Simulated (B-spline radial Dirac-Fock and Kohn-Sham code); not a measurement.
## What relativity does to the binding energies of Cm³⁷⁺

System: the Cm³⁷⁺ ion, [Kr] 4d10 4f13.

Both columns are ΔSCF binding energies of the configuration average from a radial atomic solver: non-relativistic Hartree-Fock with a point nucleus, and Dirac-Fock with a finite nucleus and the Coulomb interaction alone, averaged over the two j levels with weights 2j+1.

```
shell  Hartree-Fock (eV)  Dirac-Fock (eV)  shift (eV)  shift (%)
   1s           111635.1         130394.3   +18759.21     +16.80
   2s            20694.7          25937.8    +5243.10     +25.34
   2p            20067.2          21902.1    +1834.90      +9.14
   3s             6236.4           7619.5    +1383.13     +22.18
   3p             5928.6           6477.7     +549.11      +9.26
   3d             5361.6           5357.2       -4.35      -0.08
   4s             2472.1           2883.6     +411.45     +16.64
   4p             2326.0           2494.0     +167.98      +7.22
   4d             2056.4           2067.5      +11.10      +0.54
   4f             1687.0           1662.2      -24.81      -1.47
```

Relativity binds 1s, 2s, 2p, 3s, 3p, 4s, 4p, 4d more strongly, among those listed most of all 2s in relative terms, and 3d, 4f more weakly, because the contracted s and p shells screen the nucleus better.

Values without a named source are computed, but for edge energies of neutral atoms, which are taken from tables.
